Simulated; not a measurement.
Values are calculated unless marked as measured or tabulated.
C I, 6 electrons, occupied as [He] 2s2 2p2. Code: a radial shooting solver on a logarithmic mesh with Libxc functionals. Model: scalar-relativistic Kohn-Sham, PBE, spin-unpolarised, spherical densities, finite nucleus; Fermi nuclear charge, rms radius 2.4702 fm.

Radial electron density D(r) = 4 pi r^2 rho(r):

| r (bohr) | D(r) (e/bohr) |
|---|---|
| 0.02191 | 0.5971 |
| 0.02431 | 0.7141 |
| 0.02697 | 0.8513 |
| 0.03017 | 1.025 |
| 0.03347 | 1.212 |
| 0.03714 | 1.428 |
| 0.04155 | 1.695 |
| 0.0461 | 1.975 |
| 0.05115 | 2.289 |
| 0.05721 | 2.663 |
| 0.06348 | 3.043 |
| 0.07044 | 3.448 |
| 0.07879 | 3.905 |
| 0.08743 | 4.340 |
| 0.09701 | 4.770 |
| 0.1085 | 5.210 |
| 0.1204 | 5.577 |
| 0.1336 | 5.882 |
| 0.1494 | 6.116 |
| 0.1658 | 6.224 |
| 0.184 | 6.210 |
| 0.2058 | 6.045 |
| 0.2283 | 5.752 |
| 0.2534 | 5.333 |
| 0.2811 | 4.812 |
| 0.3144 | 4.172 |
| 0.3489 | 3.551 |
| 0.3871 | 2.953 |
| 0.433 | 2.386 |
| 0.4805 | 1.972 |
| 0.5331 | 1.691 |
| 0.5963 | 1.548 |
| 0.6617 | 1.553 |
| 0.7342 | 1.665 |
| 0.8212 | 1.859 |
| 0.9112 | 2.058 |
| 1.011 | 2.229 |
| 1.131 | 2.340 |
| 1.255 | 2.349 |
| 1.392 | 2.260 |
| 1.557 | 2.063 |
| 1.728 | 1.808 |
| 1.918 | 1.514 |
| 2.145 | 1.186 |
| 2.38 | 0.9010 |
| 2.641 | 0.6526 |
| 2.93 | 0.4509 |
| 3.277 | 0.2873 |
| 3.637 | 0.1800 |
| 4.035 | 0.1074 |
| 4.513 | 0.05808 |
| 5.008 | 0.03090 |
| 5.557 | 0.01540 |
| 6.215 | 0.006700 |
| 6.897 | 0.002835 |

D(r) has 2 maxima, at r = 0.173, 1.21 bohr, and minima at 0.626 bohr, inside which lie 2.14 electrons.

Time and hardware: the run behind this took 0.04 s of wall time on one thread (processor not recorded).
